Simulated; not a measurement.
Reaction (hydrogenolysis of a C–C bond): `C=C(C)[C](=N)[AlH2]` + H₂ → `N=[CH][AlH2]` + `C=CC`

Calculated with an electronic-structure code (gas phase, PBE0-D4/def2-TZVP geometries, no zero-point term in ΔE). CBS: MP2 limit from def2 TZ/QZ plus the TZ coupled-cluster correction, frozen cores. This one scheme is used for every species. Functionals use def2-TZVPP. B3LYP here is the variant with VWN-RPA as its local correlation; programs differ in this. One conformer a species, not always the lowest.

```json
{"level": "B3LYP-D4", "ΔE (kJ/mol)": "-26.9"}
{"level": "HF/def2-TZVPP", "ΔE (kJ/mol)": "-68.4"}
{"level": "MP2/def2-TZVPP", "ΔE (kJ/mol)": "-17.6"}
{"level": "CCSD(T)/def2-TZVPP", "ΔE (kJ/mol)": "-28.1"}
```

**Question.** What does CCSD(T)/CBS give? (Estimate.)

**Answer.** The calculation gave: -26.7 kJ/mol. The listed levels differ from it by -0.2, -41.7, 9.1, -1.4 kJ/mol.

Largest T1 diagnostic among the species: 0.012.

The D4 term adds +17.6 kJ/mol with B3LYP and +9.8 kJ/mol with PBE0; it sums over pairs of atoms, weighted by their polarisabilities, and B3LYP, whose exchange is more repulsive, gets the larger term. From PBE to PBE0 (25 % exact exchange), in def2-TZVPP and without D4, ΔE moves by −5.8 kJ/mol.

CCSD(T)/CBS has its own doubt, a few kJ/mol and more with outer-core shells, so smaller differences from it don't rank the levels.

Wall times of runs on species here (2 to 14 atoms): PBE0-D4/def2-TZVPP single point (4 runs), 0.05 to 4.7 s each on 2 to 4 threads; PBE0-D4/def2-TZVP vibrational analysis (3 runs), 0.15 to 42 s each on 2 threads. They ran on Arm Neoverse V2 or Intel Xeon Platinum 8375C (where recorded). Some hosts were shared with other jobs. The program was a development build.
